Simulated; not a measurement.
C7H4O5W⁺, that is W(C2H4)(CO)5 with one electron fewer. Total charge 1; doublet. Geometry r2SCAN-D4/def2-SVP, that of the neutral singlet; atoms count from 1.

| atom | x (Å) | y (Å) | z (Å) |
| --- | --- | --- | --- |
| W1 | 0.391 | 0.342 | 0.142 |
| C2 | -1.743 | -0.843 | -0.025 |
| C3 | -0.884 | -1.451 | -0.929 |
| H4 | -1.930 | -1.296 | 0.953 |
| H5 | -2.483 | -0.114 | -0.367 |
| H6 | -0.936 | -1.208 | -1.994 |
| H7 | -0.383 | -2.390 | -0.674 |
| C8 | 1.857 | 1.622 | 0.674 |
| O9 | 2.696 | 2.355 | 0.979 |
| C10 | -0.259 | 1.627 | -1.335 |
| O11 | -0.625 | 2.343 | -2.160 |
| C12 | 0.974 | -1.003 | 1.594 |
| O13 | 1.297 | -1.755 | 2.405 |
| C14 | 1.753 | -0.488 | -1.176 |
| O15 | 2.527 | -0.933 | -1.901 |
| C16 | -0.804 | 1.317 | 1.521 |
| O17 | -1.448 | 1.875 | 2.293 |

In the def2 sets W takes a core potential; there is no spin–orbit coupling. Single mean-field runs in def2-TZVP are fitted with def2-universal-jkfit.

(1) Estimate the Mulliken populations from the PBE0/def2-TZVP orbitals of the program.

(2) Where does the spin sit?

(3) And the Mayer bond orders between bonded heavy atoms (over 0.3)?

Results:

(1) 
```
atom  charge (e)  spin (α − β)  d electrons
  W1        0.10          0.89         4.59
  C2       -0.23         -0.02            –
  C3       -0.23         -0.02            –
  H4        0.22          0.00            –
  H5        0.22          0.00            –
  H6        0.22          0.00            –
  H7        0.22          0.00            –
  C8        0.08          0.00            –
  O9        0.00          0.12            –
 C10        0.05         -0.04            –
 O11        0.01          0.08            –
 C12        0.05         -0.04            –
 O13        0.01          0.08            –
 C14        0.16         -0.02            –
 O15       -0.02          0.00            –
 C16        0.16         -0.02            –
 O17       -0.02          0.00            –
```
Mulliken values and Mayer orders depend strongly on the basis.

(2) Summed by element: W 0.89, C -0.17, H 0.01, O 0.27, of 1 unpaired in all. Largest on single atoms: W1 0.89, O9 0.12, O13 0.08.

(3) W1–C2 0.52 (2.45 Å); W1–C3 0.52 (2.45 Å); W1–C8 1.00 (2.02 Å); W1–C10 0.85 (2.06 Å); W1–C12 0.85 (2.06 Å); W1–C14 0.95 (2.07 Å); W1–C16 0.95 (2.07 Å); C2–C3 1.32 (1.39 Å); C8–O9 2.37 (1.15 Å); C10–O11 2.40 (1.15 Å); C12–O13 2.40 (1.15 Å); C14–O15 2.38 (1.15 Å); C16–O17 2.38 (1.15 Å).
